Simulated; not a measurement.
Pa II, 90 electrons, occupied as [Hg] 5f2 6p4 7s2 6f2 (not the ground configuration). All-electron calculation, scalar-relativistic Kohn-Sham, PBE, spin-polarised, spherical densities, finite nucleus; open shells are filled with parallel spins first (spin-orbit coupling, left out, can overturn this in heavy ions); Fermi nuclear charge, rms radius 5.6995 fm. Program: a radial shooting solver on a logarithmic mesh with Libxc functionals.

Local quantities along the radius. ELF = 1/(1 + alpha^2) is the electron localisation function; alpha = (tau - tau_W)/tau_unif compares the Pauli kinetic energy density with that of the uniform gas (summed over spins). tau is taken from the large components.

```
   r/bohr * ELF (the largest magnitude, 0.999, reaches the edge; | marks zero)
 0.001757 |                                                      *
 0.002078 |                                                      *
 0.002458 |                                                      *
 0.002885 |                                                      *
 0.003413 |                                                      *
 0.004037 |                                                      *
 0.004775 |                                                      *
 0.005604 |                                                     *
 0.006629 |                                                     *
 0.007842 |                                                    *
 0.009276 |                                                 *
  0.01089 |                                           *
  0.01288 |                                  *
  0.01523 |                        *
  0.01802 |                  *
  0.02115 |                  *
  0.02502 |                       *
  0.02959 |                               *
    0.035 |                                     *
  0.04108 |                                        *
  0.04859 |                                      *
  0.05748 |                              *
    0.068 |                     *
   0.0798 |                   *
  0.09439 |                          *
   0.1117 |                                   *
   0.1321 |                                      *
    0.155 |                                *
   0.1834 |                   *
   0.2169 |                 *
   0.2566 |                            *
   0.3011 |                                     *
   0.3562 |                                     *
   0.4214 |                             *
   0.4984 |                 *
   0.5849 |                   *
   0.6919 |                               *
   0.8185 |                                   *
   0.9682 |                             *
    1.136 |                      *
    1.344 |                      *
     1.59 |                          *
    1.881 |                       *
    2.207 |             *
    2.611 |        *
    3.089 |          *
    3.654 |          *
    4.288 |      *
    5.072 |   *
        6 |  *
    7.097 | *
    8.329 |*
    9.853 |*
    11.65 *
    13.79 *
    16.18 *
```

On this mesh the ELF has minima near r = 0.021, 0.080, 0.22, 0.50, 1.3 bohr, which separate the shells, and maxima near 0.041 (0.74), 0.13 (0.71), 0.36 (0.70), 0.82 (0.65), 1.6 (0.49), 3.7 (0.20).

The run behind this took 0.34 s of wall time on one thread (processor not recorded).
